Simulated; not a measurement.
Values are calculated unless marked as measured or tabulated.
Ionisation ladder of xenon, from Xe XLV to Xe LIV. Each ion is in the ground configuration listed by NIST, and IE = E(next ion) - E(this ion), with E = 0 for the bare nucleus. Level of theory: Dirac Kohn-Sham, relativistic LDA (MacDonald-Vosko exchange, VWN5 correlation), spin-unpolarised, spherical densities, finite nucleus; open shells fill j = l - 1/2 first; Fermi nuclear charge, rms radius 4.7859 fm (a radial shooting solver on a logarithmic mesh with Libxc functionals).

species,configuration,E (hartree),"IE, Delta-SCF (eV)",-e(HOMO) (eV),HOMO,<r> HOMO (bohr),"IE, NIST (eV)",kind,error (eV)
Xe XLV,[Ne],-5551.52934,7658.2,7541.2,2p3/2,0.0997,7660,theory,-1.8
Xe XLVI,[He] 2s2 2p5,-5270.09412,7893.7,7775.6,2p3/2,0.0989,7889,theory,+4.7
Xe XLVII,[He] 2s2 2p4,-4980.00444,8131.3,8012.2,2p3/2,0.0981,8144,theory,-12.7
Xe XLVIII,[He] 2s2 2p3,-4681.18627,8370.4,8250.6,2p3/2,0.0973,8382,theory,-11.6
Xe XLIX,[He] 2s2 2p2,-4373.57817,8979.5,8852.2,2p1/2,0.0913,8971,theory,+8.5
Xe L,[He] 2s2 2p1,-4043.58830,9234.1,9106.9,2p1/2,0.0906,9243,theory,-8.9
Xe LI,[He] 2s2,-3704.24265,9587.8,9484.6,2s1/2,0.108,9581,theory,+6.8
Xe LII,[He] 2s1,-3351.89744,9783.9,9689.7,2s1/2,0.108,9810.4,theory,-26.5
Xe LIII,[He],-2992.34705,40278,39817,1s1/2,0.0266,40271.7,theory,+5.8
Xe LIV,1s1,-1512.17386,41148,40733,1s1/2,0.0264,41299.9,theory,-151.5

Reference values: NIST Atomic Spectra Database (exp. = measured, semi-emp. = semi-empirical, theory = theoretical value adopted there). The ionisation energy per charge of the ion left behind rises most, in proportion, at Xe LIII ([He]), from 188.15 to 759.95 eV. Spin polarisation and multiplet splitting are left out, so open shells lie too high by an amount that depends on their filling.

Beside tabulated values, note that spin-unpolarised runs miss the spin-polarisation part of the exchange energy of open shells.

Run times: 10 timed runs behind this took 0.02 to 0.06 s of wall time each (median 0.05 s), on one thread (processor not recorded).
